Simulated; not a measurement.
Question: Species: Md+. Configuration: [Rn] 5f13 7s1. Calculated with a radial shooting solver on a logarithmic mesh with Libxc functionals: scalar-relativistic Kohn-Sham, PBE, spin-unpolarised, spherical densities, finite nucleus; Fermi nuclear charge, rms radius 5.89 fm (estimated from 0.836 A^(1/3) + 0.57 fm). Some entries of the table are withheld. Estimate them.

orbital,occ.,eigenvalue (hartree),<r^2> (bohr^2)
1s,2,-5373.359,(1)
2s,2,(2),0.002931
2p,6,(3),0.002774
3s,2,-271.0240,0.01883
3p,6,(4),0.02105
3d,10,-172.0989,0.01770
4s,2,-72.75603,0.08519
4p,6,-54.31862,(5)
4d,10,-38.21379,0.1105
4f,14,-22.03158,0.1040
5s,2,-16.92293,0.3457
5p,6,-10.99362,(6)
5d,10,-5.45607,0.6042
6s,2,-2.52305,1.691
6p,6,-1.18432,2.831
5f,13,-0.45356,1.466
7s,1,-0.35477,13.46

Answer: 
(1) 1s <r^2> (bohr^2): 0.0001988
(2) 2s eigenvalue (hartree): -1042.811
(3) 2p eigenvalue (hartree): -834.3530
(4) 3p eigenvalue (hartree): -214.3566
(5) 4p <r^2> (bohr^2): 0.1023
(6) 5p <r^2> (bohr^2): 0.4484

The run behind this took 0.14 s (wall time) on one thread (processor not recorded).
